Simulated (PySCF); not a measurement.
Bonds: Cu1-C2 2.078 Å, Cu1-C3 2.082 Å, Cu1-C6 2.080 Å, Cu1-C7 2.079 Å, C2-C3 1.228 Å, C6-C7 1.228 Å. C2 carries H4; C3 carries H5; C6 carries H8; C7 carries H9.

Total charge +1.

Geometry: PBE0-D3(BJ)/def2-SVP; GIAO absolute shieldings from PySCF 2.14.0 with density-fitted response routines, gas phase, non-relativistic, averaged over equivalent atoms.

At PBE0/pcSseg-1 (pcSseg-2 on Cu) (161 basis functions, 23 s wall time on 1 thread of an Arm Neoverse V1, shared host):
```json
{"atoms": "Cu1", "σ (ppm)": "1017.3"}
{"atoms": "C2/C3/C6/C7", "σ (ppm)": "94.0"}
{"atoms": "H4/H5/H8/H9", "σ (ppm)": "26.50"}
```

Task: What do these become at B3LYP/pcSseg-1 (pcSseg-2 on Cu)?

Result: 
```
      atoms  σ at B3LYP/pcSseg-1 (pcSseg-2 on Cu)  change
        Cu1                                 995.9   -21.4
C2/C3/C6/C7                                  89.7    -4.3
H4/H5/H8/H9                                 26.62   +0.12
```

The largest change is at Cu1 (Cu bonded to 4 C). Cost: 161 basis functions, 15 s wall time on 1 thread of an Arm Neoverse V1, shared host.
